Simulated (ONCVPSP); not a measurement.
**Pseudopotential generation for zinc (Zn): ONCV, LDA (Perdew-Wang 92), scalar-relativistic.**

* Element: zinc
* Generator: ONCVPSP 4.0.1
* Type: optimised norm-conserving Vanderbilt (ONCV)
* Functional: LDA (Perdew-Wang 92)
* Relativity: scalar-relativistic
* Frozen core: [Ar] 3d10
* Valence charge: 2
* Reference configuration: 4s1.5 (charge +0.5)
* Partial waves: 4s: rc 1.95 bohr, ncon 4, nbas 7, qcut 3.8 1/bohr, 2 projectors, debl 0.9 Ha; p scattering state at 0.02 Ha: rc 1.60 bohr, ncon 4, nbas 8, qcut 4.4 1/bohr, local
* Local potential: the p channel
* Core correction: none

All-electron outer shells of the reference configuration (LDA (PZ), scalar-relativistic, ld1.x):

```
shell  level (eV)  outermost node (bohr)  outermost maximum (bohr)
   3d      -15.06                      –                      0.56
   4s      -10.14                   0.85                      2.04
```

Results:

```json
{"Cutoffs needed": "6.4 Ha and 14 Ha (the cutoffs (Ha) at which the residual kinetic energy of the hardest occupied pseudo-wave falls to 1 and 0.1 mHa per electron) The cutoffs count occupied waves only; projector 1 of the p channel, the hardest unoccupied one, needs 43 Ha at the loose tolerance.", "Ghost test": "no bound ghost flagged; no localised positive-energy state flagged", "Configuration tests": "1 of 4 tests not solved or not reliable"}
```

Generation and tests took about 2.8 s on one core of a shared server CPU.
